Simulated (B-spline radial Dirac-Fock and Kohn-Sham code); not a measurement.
**Relativistic shifts of the levels of Ds⁹⁸⁺**

System: darmstadtium as Ds⁹⁸⁺, 1s2 2s2 2p6 3s2 (predicted ground configuration).

Both columns are ΔSCF binding energies of the configuration average from a radial atomic solver: non-relativistic Hartree-Fock with a point nucleus, and Dirac-Fock with a finite nucleus and the Coulomb interaction alone, averaged over the two j levels with weights 2j+1.

```csv
shell,Hartree-Fock (eV),Dirac-Fock (eV),shift (eV),shift (%)
1s,156974.6,194584.2,+37609.56,+23.96
2s,36505.7,47867.7,+11362.04,+31.12
2p,35895.6,40256.0,+4360.41,+12.15
3s,15588.5,19194.3,+3605.75,+23.13
```

Relativity binds 1s, 2s, 2p, 3s more strongly, among those listed most of all 2s in relative terms.

Values without a named source are computed, but for edge energies of neutral atoms, which are taken from tables.
